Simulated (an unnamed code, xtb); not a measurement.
Two isomers of C4H8SSi

We compare I, `C1=CSCC[SiH2]1`, a singlet, with II, `C[Si@@H]1CC=CS1`, a singlet. Both are isolated molecules in the gas phase, relaxed with B3LYP-D3(BJ)/def2-SVP; the shapes shown needn't be the lowest conformers.

I (Å):

```xyz
14

C    -0.6954   -2.1638    0.1189
C     0.0734   -1.3709    0.8947
C    -1.1865    0.9408   -0.1104
C    -2.5223    0.1919   -0.1694
S    -0.0358    0.3587    1.1930
Si   -2.2522   -1.5961   -0.7360
H    -0.4043   -3.2204    0.0792
H     0.9134   -1.7900    1.4635
H    -1.3220    2.0079    0.1258
H    -0.6531    0.8846   -1.0743
H    -3.2078    0.7132   -0.8592
H    -2.9997    0.1977    0.8246
H    -3.4081   -2.4613   -0.3522
H    -2.1273   -1.6562   -2.2259
```

II (Å):

```yaml
atoms:
  - { symbol: C, position_ang: [-1.6263, 1.9624, 0.1631] }
  - { symbol: C, position_ang: [1.2883, 1.0040, 0.9356] }
  - { symbol: C, position_ang: [1.3381, -0.3472, 1.6045] }
  - { symbol: C, position_ang: [0.4409, -0.6836, 2.5436] }
  - { symbol: S, position_ang: [-0.8679, 0.4209, 3.0525] }
  - { symbol: Si, position_ang: [-0.3162, 1.8588, 1.5042] }
  - { symbol: H, position_ang: [-1.3070, 2.6467, -0.6412] }
  - { symbol: H, position_ang: [-1.8023, 0.9665, -0.2728] }
  - { symbol: H, position_ang: [-2.5808, 2.3337, 0.5684] }
  - { symbol: H, position_ang: [-0.0941, 3.2069, 2.1001] }
  - { symbol: H, position_ang: [1.3122, 0.9119, -0.1651] }
  - { symbol: H, position_ang: [2.1728, 1.6088, 1.2081] }
  - { symbol: H, position_ang: [2.1255, -1.0579, 1.3320] }
  - { symbol: H, position_ang: [0.4543, -1.6465, 3.0611] }
```

Question: Which of the two would you expect CCSD(T)/def2-SVP + ΔMP2/def2-TZVPP electronic energies to favour?

Answer: Structure II; the calculation gives E(II) − E(I) = −25.3 kcal/mol.

How the difference moves with the method:

```json
{"level": "GFN2-xTB", "geometry": "GFN2-xTB", "E(II) − E(I) (kcal/mol)": "−18.5", "departure from the last row (kcal/mol)": "+6.8", "job, with rough time for the two": "optimisation"}
{"level": "HF/STO-3G", "geometry": "GFN2-xTB", "E(II) − E(I) (kcal/mol)": "−22.3", "departure from the last row (kcal/mol)": "+2.9", "job, with rough time for the two": "single point, 0.36 s"}
{"level": "r2SCAN-D4/def2-SVP", "geometry": "GFN2-xTB", "E(II) − E(I) (kcal/mol)": "−24.3", "departure from the last row (kcal/mol)": "+1.0", "job, with rough time for the two": "single point, 4 s"}
{"level": "B3LYP-D3(BJ)/def2-SVP", "geometry": "B3LYP-D3(BJ)/def2-SVP", "E(II) − E(I) (kcal/mol)": "−23.1", "departure from the last row (kcal/mol)": "+2.2", "job, with rough time for the two": "optimisation, 40 s"}
{"level": "HF/def2-SVP", "geometry": "B3LYP-D3(BJ)/def2-SVP", "E(II) − E(I) (kcal/mol)": "−25.4", "departure from the last row (kcal/mol)": "−0.1", "job, with rough time for the two": "part of the CCSD(T) run"}
{"level": "MP2/def2-SVP", "geometry": "B3LYP-D3(BJ)/def2-SVP", "E(II) − E(I) (kcal/mol)": "−24.5", "departure from the last row (kcal/mol)": "+0.7", "job, with rough time for the two": "part of the CCSD(T) run"}
{"level": "CCSD(T)/def2-SVP", "geometry": "B3LYP-D3(BJ)/def2-SVP", "E(II) − E(I) (kcal/mol)": "−23.4", "departure from the last row (kcal/mol)": "+1.8", "job, with rough time for the two": "single point"}
{"level": "CCSD(T)/def2-SVP + ΔMP2/def2-TZVPP", "geometry": "B3LYP-D3(BJ)/def2-SVP", "E(II) − E(I) (kcal/mol)": "−25.3", "departure from the last row (kcal/mol)": "", "job, with rough time for the two": "single point, 47 s"}
```

As drawn, II has 1 S–Si, 1 C–H in place of 1 C–S, 1 Si–H. Structure I has a 6-membered ring, II a 5-membered ring.

The levels shown agree on the order. The largest departure from CCSD(T)/def2-SVP + ΔMP2/def2-TZVPP is that of GFN2-xTB, 6.8 kcal/mol. The last row adds to CCSD(T) the change of the MP2 difference between the two basis sets, here −1.8 kcal/mol.

With thermal terms from frequencies at re-optimised GFN2-xTB minima (ideal gas, soft modes damped towards free rotors, one conformer each, 298.15 K, 1 atm): the zero-point term adds +1.0 kcal/mol; ΔH is −23.8 and ΔG −25.0 kcal/mol.

The correlated steps freeze 14 core orbitals. Mirror images aren't counted in ΔG. Codes used: unnamed code, xtb 6.7.1; the last row on 4 threads of Arm Neoverse V1 on a shared host.
